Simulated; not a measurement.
The numbers below are computed, except where a source is named.
At+, 84 electrons, occupied as [Hg] 6p4 (the NIST ground configuration).

Code: a radial shooting solver on a logarithmic mesh with Libxc functionals. Model: Dirac Kohn-Sham, PBE, spin-unpolarised, spherical densities, finite nucleus; open shells fill j = l - 1/2 first; Fermi nuclear charge, rms radius 5.5391 fm.

Energy parts (eV):
total: -623663.75
kinetic: 735266.08
electron-nucleus: -1585252.71
Hartree: 237624.54
exchange-correlation: -11301.66

Orbitals (lengths in bohr, moments of r in powers of bohr; <r^-3> diverges for s and p1/2; r(90%) holds 90 % of the orbital's charge):
[
 {"orbital": "1s1/2", "occ.": "2", "eigenvalue (eV)": "-95679.61", "<1/r>": "107.1", "<r^-3>": "-", "<r^4>": "2.957e-07", "r(90%)": "0.0281", "small-component weight": "1.06e-01"},
 {"orbital": "2s1/2", "occ.": "2", "eigenvalue (eV)": "-17337.50", "<1/r>": "26.67", "<r^-3>": "-", "<r^4>": "0.00004170", "r(90%)": "0.100", "small-component weight": "2.46e-02"},
 {"orbital": "2p1/2", "occ.": "2", "eigenvalue (eV)": "-16682.18", "<1/r>": "26.64", "<r^-3>": "-", "<r^4>": "0.00002434", "r(90%)": "0.0872", "small-component weight": "2.48e-02"},
 {"orbital": "2p3/2", "occ.": "4", "eigenvalue (eV)": "-14082.49", "<1/r>": "20.80", "<r^-3>": "26570", "<r^4>": "0.00004102", "r(90%)": "0.0995", "small-component weight": "2.15e-02"},
 {"orbital": "3s1/2", "occ.": "2", "eigenvalue (eV)": "-4235.831", "<1/r>": "9.767", "<r^-3>": "-", "<r^4>": "0.001496", "r(90%)": "0.244", "small-component weight": "8.34e-03"},
 {"orbital": "3p1/2", "occ.": "2", "eigenvalue (eV)": "-3936.923", "<1/r>": "9.680", "<r^-3>": "-", "<r^4>": "0.001286", "r(90%)": "0.235", "small-component weight": "8.30e-03"},
 {"orbital": "3p3/2", "occ.": "4", "eigenvalue (eV)": "-3350.889", "<1/r>": "8.149", "<r^-3>": "6370", "<r^4>": "0.001886", "r(90%)": "0.259", "small-component weight": "7.36e-03"},
 {"orbital": "3d3/2", "occ.": "4", "eigenvalue (eV)": "-2860.994", "<1/r>": "8.051", "<r^-3>": "1123", "<r^4>": "0.001222", "r(90%)": "0.233", "small-component weight": "7.25e-03"},
 {"orbital": "3d5/2", "occ.": "6", "eigenvalue (eV)": "-2737.745", "<1/r>": "7.719", "<r^-3>": "901.5", "<r^4>": "0.001368", "r(90%)": "0.239", "small-component weight": "7.00e-03"},
 {"orbital": "4s1/2", "occ.": "2", "eigenvalue (eV)": "-1003.838", "<1/r>": "4.162", "<r^-3>": "-", "<r^4>": "0.03197", "r(90%)": "0.521", "small-component weight": "2.92e-03"},
 {"orbital": "4p1/2", "occ.": "2", "eigenvalue (eV)": "-872.2837", "<1/r>": "4.054", "<r^-3>": "-", "<r^4>": "0.03331", "r(90%)": "0.527", "small-component weight": "2.82e-03"},
 {"orbital": "4p3/2", "occ.": "4", "eigenvalue (eV)": "-725.9408", "<1/r>": "3.526", "<r^-3>": "1601", "<r^4>": "0.04774", "r(90%)": "0.576", "small-component weight": "2.46e-03"},
 {"orbital": "4d3/2", "occ.": "4", "eigenvalue (eV)": "-511.9101", "<1/r>": "3.334", "<r^-3>": "258.9", "<r^4>": "0.05336", "r(90%)": "0.595", "small-component weight": "2.26e-03"},
 {"orbital": "4d5/2", "occ.": "6", "eigenvalue (eV)": "-484.6158", "<1/r>": "3.218", "<r^-3>": "202.8", "<r^4>": "0.05924", "r(90%)": "0.610", "small-component weight": "2.17e-03"},
 {"orbital": "4f5/2", "occ.": "6", "eigenvalue (eV)": "-205.7417", "<1/r>": "2.906", "<r^-3>": "46.53", "<r^4>": "0.07887", "r(90%)": "0.653", "small-component weight": "1.81e-03"},
 {"orbital": "4f7/2", "occ.": "8", "eigenvalue (eV)": "-199.2477", "<1/r>": "2.861", "<r^-3>": "43.93", "<r^4>": "0.08332", "r(90%)": "0.662", "small-component weight": "1.78e-03"},
 {"orbital": "5s1/2", "occ.": "2", "eigenvalue (eV)": "-194.0055", "<1/r>": "1.769", "<r^-3>": "-", "<r^4>": "0.6938", "r(90%)": "1.12", "small-component weight": "8.35e-04"},
 {"orbital": "5p1/2", "occ.": "2", "eigenvalue (eV)": "-146.9638", "<1/r>": "1.651", "<r^-3>": "-", "<r^4>": "0.8975", "r(90%)": "1.20", "small-component weight": "7.46e-04"},
 {"orbital": "5p3/2", "occ.": "4", "eigenvalue (eV)": "-117.1681", "<1/r>": "1.458", "<r^-3>": "322.3", "<r^4>": "1.333", "r(90%)": "1.32", "small-component weight": "6.29e-04"},
 {"orbital": "5d3/2", "occ.": "4", "eigenvalue (eV)": "-50.1637", "<1/r>": "1.197", "<r^-3>": "38.02", "<r^4>": "3.128", "r(90%)": "1.64", "small-component weight": "4.41e-04"},
 {"orbital": "5d5/2", "occ.": "6", "eigenvalue (eV)": "-46.2473", "<1/r>": "1.153", "<r^-3>": "29.14", "<r^4>": "3.594", "r(90%)": "1.69", "small-component weight": "4.16e-04"},
 {"orbital": "6s1/2", "occ.": "2", "eigenvalue (eV)": "-27.3380", "<1/r>": "0.6731", "<r^-3>": "-", "<r^4>": "26.11", "r(90%)": "2.78", "small-component weight": "1.54e-04"},
 {"orbital": "6p1/2", "occ.": "2", "eigenvalue (eV)": "-16.6165", "<1/r>": "0.5633", "<r^-3>": "-", "<r^4>": "54.34", "r(90%)": "3.35", "small-component weight": "1.08e-04"},
 {"orbital": "6p3/2", "occ.": "2", "eigenvalue (eV)": "-13.3033", "<1/r>": "0.4910", "<r^-3>": "34.33", "<r^4>": "89.58", "r(90%)": "3.80", "small-component weight": "8.35e-05"}
]

The highest occupied level is 6p3/2 at -13.303 eV. Summed over all electrons, <r^2> = 63.27 bohr^2, which gives a Langevin (diamagnetic) susceptibility term of -50.1 x 10^-6 cm^3/mol.

The run behind this took 0.14 s on one thread (processor not recorded).
